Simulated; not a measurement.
Consider the ligand exchange at a B–C bond: `C=C(C)BC` + H–F → `CBF` + `C=CC`.

Calculated with an electronic-structure code (gas phase, PBE0-D4/def2-TZVP geometries, no zero-point term in ΔE). CCSD(T)/CBS adds triple-zeta CCSD(T) − MP2 to the extrapolated MP2 energy (def2 sets, frozen cores). This one scheme is used for every species. Functionals use def2-TZVPP. B3LYP here is the variant with VWN-RPA as its local correlation; programs differ in this. Each species was taken in one conformer, which may not be the lowest.

```json
{"level": "r2SCAN-D4", "ΔE (kJ/mol)": "-134.1"}
{"level": "PBE", "ΔE (kJ/mol)": "-132.6"}
{"level": "B3LYP", "ΔE (kJ/mol)": "-144.8"}
{"level": "CCSD/def2-TZVPP", "ΔE (kJ/mol)": "-132.3"}
```

**Question.** What does CCSD(T)/CBS give? (Estimate.)

**Answer.** The calculation gave: -124.5 kJ/mol. The listed levels differ from it by -9.6, -8.1, -20.3, -7.8 kJ/mol.

Largest T1 diagnostic among the species: 0.012.

The D4 term adds +11.1 kJ/mol with B3LYP and +6.3 kJ/mol with PBE0; it sums over pairs of atoms, weighted by their polarisabilities, and B3LYP, whose exchange is more repulsive, gets the larger term. In def2-TZVPP, CCSD(T) changes the Hartree–Fock value by +25.9 kJ/mol (the triples alone add +3.9 kJ/mol) and MP2 changes it by +31.1 kJ/mol.

CCSD(T)/CBS has its own doubt, a few kJ/mol and more with outer-core shells, so smaller differences from it don't rank the levels.

Wall-clock times of runs on species here (2 to 14 atoms): PBE0-D4/def2-TZVPP single point (4 runs), 0.15 to 2.5 s each on 2 to 4 threads; PBE0-D4/def2-TZVP vibrational analysis (3 runs), 1.2 to 48 s each on 2 threads. They ran on AMD EPYC 7R13 or Arm Neoverse V2 (where recorded). Some hosts were shared, and the program was a development build.
